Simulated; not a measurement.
Job for the program: U-CCSD(T)/cc-pVDZ on CH7BO (SMILES BC.O), a point of a bond scan (R = 1.160 Å).

Input:
```yaml
crystal:
  periodic: [false, false, false]
  atoms:
    - {symbol: B, position_ang: [0.67230456, -0.24457985, -0.23167680]}
    - {symbol: H, position_ang: [1.31794256, -0.97935270, 0.46836764]}
    - {symbol: H, position_ang: [1.32603407, 0.52453290, -0.89494853]}
    - {symbol: C, position_ang: [-0.64248602, -0.83071409, -0.90081973]}
    - {symbol: H, position_ang: [-1.27088099, -0.07313833, -1.38419895]}
    - {symbol: H, position_ang: [-1.26912320, -1.39563636, -0.20494978]}
    - {symbol: H, position_ang: [-0.34904936, -1.52575781, -1.69518252]}
    - {symbol: O, position_ang: [0.04800893, 0.85380800, 1.02715023]}
    - {symbol: H, position_ang: [-0.55301400, 1.70140080, 0.51101657]}
    - {symbol: H, position_ang: [0.80724234, 1.26593675, 1.45997373]}
basis:
  gaussian:
    orbitals: cc-pVDZ
correlation: {method: ccsd_t, electrons: outside_noble_gas}
scf: {omitted_lower_state_checks: [cluster_reference]}
magnetization: {spin_polarized: true, initial_magnetization: 0}
```

Output:

```
WARN dft: RAYON_NUM_THREADS=1 ignored (pool sized by the plan → 1); use --threads N
Functional definition: HF
these checks for a lower state are left out or cut short: cluster_reference
integrals: 0.09 GiB planned
693 factors; integrals over basis functions are off by at most 9.2e-4 eV
mean field: 0.19 GiB planned
mean field evaluation 1: about -3846.2254 eV, gradient 2.3e1 eV
mean field evaluation 2: about -3846.3230 eV, gradient 2.3e1 eV
mean field evaluation 4: about -3849.0442 eV, gradient 2.5e0 eV
mean field evaluation 8: about -3849.0878 eV, gradient 2.4e-4 eV
mean field -3849.08776610 eV, -141.4513663989 hartree, gradient 4.5e-6 eV, S^2 0.000000; 0 other end points of the search recorded, 0 dependent functions left out
3 core orbitals not correlated
reference -3849.08776610 eV, -141.4513663989 hartree; 10, 10 occupied and 64, 64 virtual orbitals, 693 factors
second order -12.53766416 eV of doubles, -0.00000000 eV of singles
coupled cluster: 0.40 GiB planned
cycle   1  -13.27074502 eV  change   -7.3e-1 eV  update   7.5e-2
cycle   2  -13.63781668 eV  change   -3.7e-1 eV  update   2.2e-2
cycle   3  -13.70315574 eV  change   -6.5e-2 eV  update   9.0e-3
cycle   4  -13.70304446 eV  change    1.1e-4 eV  update   2.2e-3
cycle   5  -13.70322504 eV  change   -1.8e-4 eV  update   8.3e-4
cycle   6  -13.70315915 eV  change    6.6e-5 eV  update   3.2e-4
cycle   7  -13.70309918 eV  change    6.0e-5 eV  update   1.3e-4
cycle   8  -13.70311538 eV  change   -1.6e-5 eV  update   5.1e-5
cycle   9  -13.70311431 eV  change    1.1e-6 eV  update   1.7e-5
perturbative correction -0.32338572 eV, -0.0118842061 hartree
Total energy: -3863.11426614 eV, -141.9668307676 hartree
Checks for a lower state left out: cluster_reference
```

The run converged.

Cost: around 7 core-seconds (rough).
